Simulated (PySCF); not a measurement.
CrO3, charge +2, singlet, geometry from GFN2-xTB of the parent state (such geometries of metal compounds can be far from the true shape) (a state made from the parent by changing its charge); BLYP/3-21G (PySCF).

PySCF was given this input:
```python
from pyscf import gto, scf, dft

mol = gto.M(
    atom='''
Cr   -0.000000   -0.000000   -0.000000
O    -1.070771   -1.118354   -0.130168
O    -0.057295    1.242586   -0.931078
O     1.128066   -0.124232    1.061247
''',
    basis='3-21g',
    charge=2,
    spin=0,
    verbose=5,
)

mf = dft.RKS(mol)
mf.xc = 'blyp'
mf.kernel()
```

The log (banner, timings and long lists left out):

```
PySCF version 2.14.0

[INPUT] verbose = 5
[INPUT] max_memory = 4000
[INPUT] num. atoms = 4
[INPUT] num. electrons = 46
[INPUT] charge = 2
[INPUT] spin (= nelec alpha-beta = 2S) = 0
[INPUT] symmetry False subgroup None
[INPUT] Mole.unit = angstrom
[INPUT] Symbol           X                Y                Z      unit          X                Y                Z       unit  Magmom
[...]
[INPUT] ---------------- BASIS SET ----------------
[INPUT] l, kappa, [nprim/nctr], expnt,             c_1 c_2 ...
[INPUT] Cr
[...]
                                423.137           0.377084
                                92.43886          0.680989
[...]
                                26.03727          0.101431
                                7.844172          0.957198
[...]
                                2.497196          0.335115
                                0.805142          0.850248
[...]
                                0.086162          1.093671
[...]
                                26.03727          0.555983
                                7.844172          0.474818
[...]
                                2.497196          0.461625
                                0.805142          0.614539
[...]
                                0.086162          0.999945
[...]
                                2.362264          0.852156
[...]
[INPUT] O
[...]
                                48.4308           0.3515
                                10.4206           0.707658
[...]
                                1.5762            1.22156
[...]
                                1.5762            0.853955
[...]
nuclear repulsion = 233.924811961503
number of shells = 26
number of NR pGTOs = 99
number of NR cGTOs = 54
basis = 3-21g
ecp = {}

******** <class 'pyscf.dft.rks.RKS'> ********
method = RKS
initial guess = minao
damping factor = 0
level_shift factor = 0
DIIS = <class 'pyscf.scf.diis.CDIIS'>
diis_start_cycle = 1
diis_space = 8
diis_damp = 0
SCF conv_tol = 1e-09
SCF conv_tol_grad = None
SCF max_cycles = 50
direct_scf = True
direct_scf_tol = 1e-13
XC library pyscf.dft.libxc version 7.1.2
    S. Lehtola, C. Steigemann, M. J. T. Oliveira, and M. A. L. Marques,  SoftwareX 7, 1–5 (2018)
XC functionals = blyp
    A. D. Becke,  Phys. Rev. A 38, 3098 (1988)
    C. Lee, W. Yang, and R. G. Parr,  Phys. Rev. B 37, 785 (1988)
    B. Miehlich, A. Savin, H. Stoll, and H. Preuss,  Chem. Phys. Lett. 157, 200 (1989)
radial grids:
    Treutler-Ahlrichs [JCP 102, 346 (1995); DOI:10.1063/1.469408] (M4) radial grids

becke partition: Becke, JCP 88, 2547 (1988); DOI:10.1063/1.454033
pruning grids: <function nwchem_prune>
grids dens level: 3
symmetrized grids: False
atomic radii adjust function: <function treutler_atomic_radii_adjust>
small_rho_cutoff = 0
Set gradient conv threshold to 3.16228e-05
Initial guess from minao.
atom Cr rad-grids = 90, ang-grids = [ 50  50  50  50  50  50  50  50  50  50  50  50  50  50  50  50  50  50
  50  50  50  50  50  50  50  50  50  50  86  86  86  86  86  86  86  86
  86  86  86  86  86  86  86 350 350 350 350 350 350 350 350 350 350 350
 434 434 434 434 434 434 434 434 434 434 434 434 434 434 434 434 434 434
 434 434 434 350 350 350 350 350 350 350 350 350 350 350 350 350 350 350]
atom O rad-grids = 75, ang-grids = [ 50  50  50  50  50  50  50  50  50  50  50  50  50  50  50  50  50  50
  50  50  50  50  50  86  86  86  86  86  86  86  86  86 266 266 266 266
 266 266 266 302 302 302 302 302 302 302 302 302 302 302 302 302 302 302
 302 302 302 302 302 266 266 266 266 266 266 266 266 266 266 266 266 266
 266 266 266]
tot_boxes 1872, boxes in each direction [10 11 10]
Padding 2 grids
tot grids = 63152
nelec by numeric integration = 47.82519224098806
E1 = -2193.7079697423046  E2 = 696.3798760555427  Ecoul = 769.8566882210943  Exc = -73.47681216555158
init E= -1263.40328172526
cond(S) = 55.6583012950678
[...]
  mo_energy =
[-2.13609958e+02 -2.45890634e+01 -2.09277111e+01 -2.09277111e+01
 -2.09250271e+01 -1.89734305e+01 -1.89731580e+01 -1.89731577e+01
 -3.03278902e+00 -2.03088707e+00 -2.03088693e+00 -1.98972327e+00
 -1.05194648e+00 -1.02557355e+00 -1.02557346e+00 -5.73284650e-01
 -5.73284531e-01 -5.27850127e-01 -5.21648773e-01 -5.21647717e-01
 -4.72786043e-01 -4.61632686e-01 -4.61632327e-01 -4.47706568e-01
 -3.27847386e-01 -3.03828924e-01 -3.03828383e-01 -2.11409678e-01
 -2.11409632e-01 -7.33260843e-02 -4.99539427e-02 -2.00553396e-02
 -2.00553294e-02  6.74698603e-02  1.07041949e-01  1.60143790e-01
  1.60143942e-01  1.13898294e+00  1.13898551e+00  1.16579078e+00
  1.16579158e+00  1.20552020e+00  1.24123642e+00  1.28961864e+00
  1.28961892e+00  1.32043075e+00  1.75177367e+00  1.75177386e+00
  1.81875474e+00  1.96386576e+00  1.96386597e+00  2.42611164e+00
  2.42611315e+00  2.56827254e+00]
nelec by numeric integration = 45.99997771876758
E1 = -2165.6331099739673  E2 = 669.0535278747606  Ecoul = 742.0467580941951  Exc = -72.99323021943455
cycle= 1 E= -1262.6547701377  delta_E= 0.749  |g|= 0.633  |ddm|= 2.88
[...]
  mo_energy =
[-2.14357308e+02 -2.53895874e+01 -2.17247489e+01 -2.17215262e+01
 -2.17215261e+01 -1.93938497e+01 -1.93935751e+01 -1.93935620e+01
 -3.79326148e+00 -2.77110540e+00 -2.77110471e+00 -2.75683059e+00
 -1.54199023e+00 -1.51937583e+00 -1.51936898e+00 -1.15244917e+00
 -1.15244799e+00 -1.14654845e+00 -1.14654774e+00 -1.11747074e+00
 -9.17059240e-01 -9.07038980e-01 -9.07036958e-01 -8.96737622e-01
 -8.81963033e-01 -8.51735146e-01 -8.51728702e-01 -7.73365260e-01
 -7.73362730e-01 -5.02056365e-01 -4.53076199e-01 -3.54777128e-01
 -3.54775572e-01 -2.46699934e-01 -2.20787483e-01 -1.85789461e-01
 -1.85788651e-01  6.67424684e-01  6.67429983e-01  7.30614357e-01
  7.30615674e-01  7.67067789e-01  8.42426553e-01  8.51056655e-01
  8.51058253e-01  8.95555492e-01  1.10190093e+00  1.10190251e+00
  1.13890624e+00  1.32353045e+00  1.32353097e+00  1.98275302e+00
  1.98276058e+00  2.10713522e+00]
nelec by numeric integration = 45.99998422781398
[...]
  1.98561201e+00  2.12229630e+00]
nelec by numeric integration = 45.99997812034132
E1 = -2172.4645528128876  E2 = 675.799746710721  Ecoul = 748.9732469228422  Exc = -73.17350021212118
cycle= 28 E= -1262.73999414066  delta_E= -2.67e-05  |g|= 0.0144  |ddm|= 0.00925
[...]
  mo_energy =
[-2.13953160e+02 -2.49919513e+01 -2.13232007e+01 -2.13231968e+01
 -2.13218548e+01 -1.94358172e+01 -1.94355469e+01 -1.94355335e+01
 -3.50127882e+00 -2.49919471e+00 -2.49918668e+00 -2.46774502e+00
 -1.51405415e+00 -1.48550110e+00 -1.48548800e+00 -1.02839568e+00
 -1.02838602e+00 -9.83685783e-01 -9.83678120e-01 -9.71583317e-01
 -9.19329261e-01 -9.08107887e-01 -9.08102476e-01 -9.04843510e-01
 -7.94789577e-01 -7.68027231e-01 -7.68020090e-01 -6.68431199e-01
 -6.68428000e-01 -4.46268256e-01 -4.18160855e-01 -3.37028271e-01
 -3.37022706e-01 -2.24987524e-01 -2.06333022e-01 -1.67651086e-01
 -1.67648571e-01  6.96872544e-01  6.96881315e-01  7.46528355e-01
  7.46535382e-01  7.62693269e-01  8.36919896e-01  8.53027264e-01
  8.53032269e-01  8.90604233e-01  1.28388166e+00  1.28388603e+00
  1.34338713e+00  1.49933853e+00  1.49933927e+00  1.98559640e+00
  1.98560317e+00  2.12229237e+00]
nelec by numeric integration = 45.99997812134872
E1 = -2172.46557952912  E2 = 675.8007378035815  Ecoul = 748.9742652072783  Exc = -73.17352740369684
cycle= 29 E= -1262.74002976404  delta_E= -3.56e-05  |g|= 0.00693  |ddm|= 0.0107
[...]
  mo_energy =
[-2.13953146e+02 -2.49919376e+01 -2.13231852e+01 -2.13231850e+01
 -2.13218407e+01 -1.94358020e+01 -1.94355258e+01 -1.94355252e+01
 -3.50126869e+00 -2.49918150e+00 -2.49918085e+00 -2.46773488e+00
 -1.51404772e+00 -1.48548825e+00 -1.48548778e+00 -1.02838472e+00
 -1.02838422e+00 -9.83675637e-01 -9.83674624e-01 -9.71576758e-01
 -9.19323698e-01 -9.08099514e-01 -9.08099401e-01 -9.04837972e-01
 -7.94782367e-01 -7.68015893e-01 -7.68015213e-01 -6.68421696e-01
 -6.68421668e-01 -4.46265002e-01 -4.18158583e-01 -3.37024366e-01
 -3.37023561e-01 -2.24985766e-01 -2.06332171e-01 -1.67648968e-01
 -1.67648082e-01  6.96881598e-01  6.96883891e-01  7.46536632e-01
  7.46537045e-01  7.62698326e-01  8.36924571e-01  8.53034440e-01
  8.53035291e-01  8.90609274e-01  1.28389115e+00  1.28389146e+00
  1.34339525e+00  1.49934642e+00  1.49934666e+00  1.98560419e+00
  1.98560619e+00  2.12229788e+00]
nelec by numeric integration = 45.99997812304715
E1 = -2172.464745905075  E2 = 675.7998934506418  Ecoul = 748.9733827061117  Exc = -73.17348925546997
cycle= 30 E= -1262.74004049293  delta_E= -1.07e-05  |g|= 9.5e-05  |ddm|= 0.00731
[...]
  mo_energy =
[-2.13953147e+02 -2.49919373e+01 -2.13231851e+01 -2.13231850e+01
 -2.13218403e+01 -1.94358025e+01 -1.94355262e+01 -1.94355258e+01
 -3.50126766e+00 -2.49918047e+00 -2.49918025e+00 -2.46773334e+00
 -1.51404732e+00 -1.48548785e+00 -1.48548757e+00 -1.02838454e+00
 -1.02838419e+00 -9.83675038e-01 -9.83674196e-01 -9.71577008e-01
 -9.19323697e-01 -9.08099920e-01 -9.08099579e-01 -9.04837855e-01
 -7.94781627e-01 -7.68015171e-01 -7.68014610e-01 -6.68421580e-01
 -6.68421262e-01 -4.46264417e-01 -4.18158132e-01 -3.37024355e-01
 -3.37023150e-01 -2.24985555e-01 -2.06332051e-01 -1.67648885e-01
 -1.67647800e-01  6.96881701e-01  6.96883970e-01  7.46536220e-01
  7.46536882e-01  7.62698393e-01  8.36923970e-01  8.53034380e-01
  8.53035323e-01  8.90609224e-01  1.28389218e+00  1.28389235e+00
  1.34339638e+00  1.49934707e+00  1.49934726e+00  1.98560424e+00
  1.98560625e+00  2.12229812e+00]
nelec by numeric integration = 45.9999781227952
E1 = -2172.464459420689  E2 = 675.7996069649905  Ecoul = 748.9730925743384  Exc = -73.17348560934781
cycle= 31 E= -1262.7400404942  delta_E= -1.27e-09  |g|= 5.88e-05  |ddm|= 0.000157
[...]
  mo_energy =
[-2.13953147e+02 -2.49919374e+01 -2.13231851e+01 -2.13231850e+01
 -2.13218404e+01 -1.94358024e+01 -1.94355262e+01 -1.94355256e+01
 -3.50126790e+00 -2.49918071e+00 -2.49918040e+00 -2.46773368e+00
 -1.51404739e+00 -1.48548794e+00 -1.48548759e+00 -1.02838451e+00
 -1.02838428e+00 -9.83675150e-01 -9.83674319e-01 -9.71577000e-01
 -9.19323700e-01 -9.08099842e-01 -9.08099543e-01 -9.04837838e-01
 -7.94781804e-01 -7.68015313e-01 -7.68014772e-01 -6.68421619e-01
 -6.68421360e-01 -4.46264532e-01 -4.18158225e-01 -3.37024352e-01
 -3.37023216e-01 -2.24985601e-01 -2.06332087e-01 -1.67648895e-01
 -1.67647852e-01  6.96881702e-01  6.96883920e-01  7.46536281e-01
  7.46536919e-01  7.62698404e-01  8.36924059e-01  8.53034391e-01
  8.53035325e-01  8.90609229e-01  1.28389197e+00  1.28389214e+00
  1.34339614e+00  1.49934692e+00  1.49934712e+00  1.98560422e+00
  1.98560626e+00  2.12229807e+00]
nelec by numeric integration = 45.999978122961515
E1 = -2172.4645193732676  E2 = 675.7996669168411  Ecoul = 748.973153318129  Exc = -73.17348640128786
cycle= 32 E= -1262.74004049492  delta_E= -7.28e-10  |g|= 1.57e-05  |ddm|= 8.4e-05
[...]
  mo_energy =
[-2.13953147e+02 -2.49919378e+01 -2.13231856e+01 -2.13231854e+01
 -2.13218408e+01 -1.94358025e+01 -1.94355306e+01 -1.94355208e+01
 -3.50126824e+00 -2.49918116e+00 -2.49918058e+00 -2.46773404e+00
 -1.51404740e+00 -1.48549046e+00 -1.48548508e+00 -1.02838488e+00
 -1.02838405e+00 -9.83676890e-01 -9.83672769e-01 -9.71577033e-01
 -9.19323668e-01 -9.08099799e-01 -9.08099507e-01 -9.04837797e-01
 -7.94781995e-01 -7.68016719e-01 -7.68013715e-01 -6.68421939e-01
 -6.68421341e-01 -4.46264603e-01 -4.18158268e-01 -3.37024341e-01
 -3.37023261e-01 -2.24985629e-01 -2.06332104e-01 -1.67648914e-01
 -1.67647875e-01  6.96879560e-01  6.96886065e-01  7.46536446e-01
  7.46536798e-01  7.62698434e-01  8.36924110e-01  8.53034437e-01
  8.53035330e-01  8.90609262e-01  1.28389139e+00  1.28389224e+00
  1.34339589e+00  1.49934673e+00  1.49934690e+00  1.98560368e+00
  1.98560684e+00  2.12229807e+00]
nelec by numeric integration = 45.99997812318075
E1 = -2172.4645926005114  E2 = 675.7997410202213  Ecoul = 748.9732287520279  Exc = -73.17348773180657
Extra cycle  E= -1262.74003961879  delta_E= 8.76e-07  |g|= 0.002  |ddm|= 0.002
SCF not converged.
SCF energy = -1262.74003961879
```

Convergence was not reached.
